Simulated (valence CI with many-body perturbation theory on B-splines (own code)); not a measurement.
## E1 line list for Rf

Computed by relativistic CI+MBPT: four valence electrons over a frozen Dirac-Fock core [Rn] 5f14, radial functions for each j: 9 s, 9 p, 10 d, 8 f, 5 g, 3 h, 1 i, with the one-electron correlation potential Σ1 (screened to all orders), the two-electron term Σ2, the three-electron term Σ3, Breit, model QED; selected single and double excitations, second order for the rest, scaled by the run's own slope (own B-spline code, finite nucleus).

For open d shells near neutrality this method errs by about 400 cm⁻¹ on average, and by 1,000 to 3,000 in the worst levels. Among the levels kept, up to 400 cm⁻¹ of a level comes from second order outside the variational space, and about a tenth of that is noise between levels of different J, which matters for small intervals.

Lines 101 to 150 of 231 in falling wavelength, among levels below 37290 cm⁻¹, chosen from the strongest by gf and those to the six lowest levels. Wavelengths and rates use the calculated energies, so an error of 400 cm⁻¹ moves a line at 6602 Å by 2.6 % and its rate by three times that or more. Electric multipoles are in the length gauge, E1 and E2 with the static RPA response of the core. Weak lines are less certain than strong ones. Lines between different terms over intervals too small for the method are left out, as are lines whose strength nearly cancels. The highest levels of a list are the least certain.

Names give the largest LS component (configuration and term), which can be under half, so a name can repeat, a term be missing and a line seem to break the LS rules; names also repeat where a configuration has a term twice. Letters in brackets count levels of one name in rising energy.

```csv
λ vac (Å),Upper,Lower,A (s⁻¹),S (a.u.) with core polarisation,S without
6602,6d2 7s 7p 5G°_2,6d2 7s2 3F_3,7.50e+05,5.33e-01,5.88e-01
6502,6d 7s2 7p 3D°_2,6d2 7s2 3F_2,2.63e+05,1.79e-01,2.15e-01
6443,6d2 7s 7p 5G°_3,6d2 7s2 3P_2 [a],2.22e+04,2.05e-02,1.55e-02
6338,7s2 7p2 3P_1,6d 7s2 7p 3D°_2,1.10e+07,4.14e+00,4.78e+00
6314,6d 7s2 8s 3D_3 [b],6d 7s2 7p 3F°_4,2.18e+07,1.89e+01,1.87e+01
6087,6d 7s2 8s 3D_3 [a],6d 7s2 7p 3D°_3,4.06e+06,3.16e+00,2.94e+00
6049,6d 7s2 7p 3F°_4,6d2 7s2 3F_3,8.62e+04,8.47e-02,8.36e-02
6029,6d3 7s 5F_1,6d 7s2 7p 3F°_2,5.17e+04,1.68e-02,2.79e-02
5928,6d 7s2 7p 1F°_3,6d2 7s2 3F_4,1.83e+04,1.31e-02,1.30e-02
5911,6d3 7s 3P_1,6d2 7s 7p 5G°_2,7.28e+06,2.23e+00,2.74e+00
5785,7s2 7p2 3P_0,6d 7s2 7p 3D°_1,1.82e+07,1.74e+00,2.20e+00
5732,6d 7s2 7p 3P°_2 [b],6d2 7s2 3F_3,3.05e+05,1.42e-01,1.47e-01
5721,6d 7s2 8s 3D_1,6d 7s2 7p 3P°_2 [a],2.21e+06,6.12e-01,6.06e-01
5685,6d 7s2 7p 3P°_1,6d2 7s2 3F_2,2.81e+05,7.65e-02,7.66e-02
5615,6d 7s2 7p 1F°_3,6d2 7s2 3P_2 [a],1.31e+05,8.04e-02,6.74e-02
5595,6d 7s2 8s 3D_2,6d 7s2 7p 3F°_3,1.22e+07,5.27e+00,5.19e+00
5543,6d2 7s 7p 5G°_3,6d2 7s2 3F_3,1.75e+06,1.03e+00,1.22e+00
5537,6d3 7s 5F_2,6d 7s2 7p 3F°_2,3.45e+04,1.44e-02,2.56e-02
5475,6d 7s2 8s 3D_3 [b],6d 7s2 7p 3D°_3,5.03e+06,2.85e+00,2.89e+00
5384,6d2 7s 7p 5G°_4,6d2 7s2 3F_4,5.82e+05,4.04e-01,4.62e-01
5307,6d 7s2 7p 3D°_3,6d2 7s2 3F_2,4.21e+05,2.17e-01,2.09e-01
5268,6d 7s2 8s 1D_2,6d 7s2 7p 3P°_1,1.94e+06,7.00e-01,6.74e-01
5205,6d2 7s 7p 5F°_1,6d2 7s2 3P_2 [a],2.70e+05,5.63e-02,6.41e-02
5196,7s2 7p2 3P_1,6d 7s2 7p 3P°_2 [a],9.22e+06,1.92e+00,2.25e+00
5030,6d2 7s 7p 5G°_2,6d2 7s2 3F_2,3.18e+06,9.98e-01,1.26e+00
5027,6d 7s2 8s 3D_3 [a],6d 7s2 7p 3D°_2,1.28e+06,5.60e-01,5.00e-01
4928,6d 7s2 8s 3D_1,6d 7s2 7p 3D°_1,8.32e+06,1.47e+00,1.38e+00
4920,6d3 7s 5F_3,6d 7s2 7p 3F°_2,5.49e+02,2.26e-04,2.36e-04
4919,6d 7s2 7p 1F°_3,6d2 7s2 3F_3,5.78e+04,2.38e-02,1.59e-02
4877,6d 7s2 7p 1P°_1,6d2 7s2 3P_2 [a],1.28e+07,2.20e+00,2.33e+00
4870,6d3 7s 3D_1,6d 7s2 7p 3P°_2 [a],8.62e+06,1.47e+00,1.62e+00
4864,6d2 7s 7p 5F°_2,6d2 7s2 3P_2 [a],1.10e+05,3.13e-02,4.45e-02
4799,6d 7s2 8s 3D_2,6d 7s2 7p 3D°_1,1.01e+07,2.76e+00,2.64e+00
4638,7s2 7p2 1D_2,6d 7s2 7p 3F°_3,9.30e+06,2.29e+00,2.45e+00
4637,6d2 7s 7p 5F°_1,6d2 7s2 3P_0,1.93e+05,2.85e-02,4.07e-02
4630,6d2 7s 7p 5F°_3 [a],6d2 7s2 3F_4,5.32e+06,1.82e+00,2.17e+00
4624,6d2 7s 7p 3G°_3,6d2 7s2 1G_4,2.34e+06,7.98e-01,9.22e-01
4605,7s2 7p2 1D_2,6d 7s2 7p 3P°_2 [a],5.11e+06,1.23e+00,1.51e+00
4540,6d2 7s 7p 5D°_4,6d2 7s2 1G_4,1.14e+06,4.74e-01,5.46e-01
4538,6d2 7s 7p 5G°_4,6d2 7s2 3F_3,2.76e+06,1.15e+00,1.47e+00
4509,6d 7s2 7p 3P°_2 [b],6d2 7s2 3F_2,7.21e+05,1.63e-01,1.78e-01
4437,6d2 7s 7p 5F°_3 [a],6d2 7s2 3P_2 [a],1.86e+06,5.61e-01,6.93e-01
4390,6d2 7s 7p 5G°_3,6d2 7s2 3F_2,4.08e+06,1.19e+00,1.48e+00
4375,6d 7s2 7p 1P°_1,6d2 7s2 3P_0,1.15e+06,1.42e-01,1.74e-01
4356,6d2 7s 7p 5G°_5 [a],6d2 7s2 3F_4,3.26e+06,1.46e+00,1.89e+00
4353,6d2 7s 7p 3D°_2,6d2 7s2 3P_1,2.82e+06,5.73e-01,6.93e-01
4332,6d2 7s 7p 5F°_2,6d2 7s2 3F_3,9.98e+06,2.00e+00,2.25e+00
4331,6d2 7s 7p 3D°_1,6d2 7s2 3P_2 [b],3.91e+06,4.70e-01,5.32e-01
4309,6d 7s2 8s 3D_3 [a],6d 7s2 7p 3F°_3,5.37e+06,1.48e+00,1.35e+00
4283,6d3 7s 3D_1,6d 7s2 7p 3D°_1,1.01e+07,1.18e+00,1.39e+00
```

A run of the calculation behind this took 12 min of wall time on one thread of Intel Xeon at 2.3 GHz. The host was shared with other jobs.
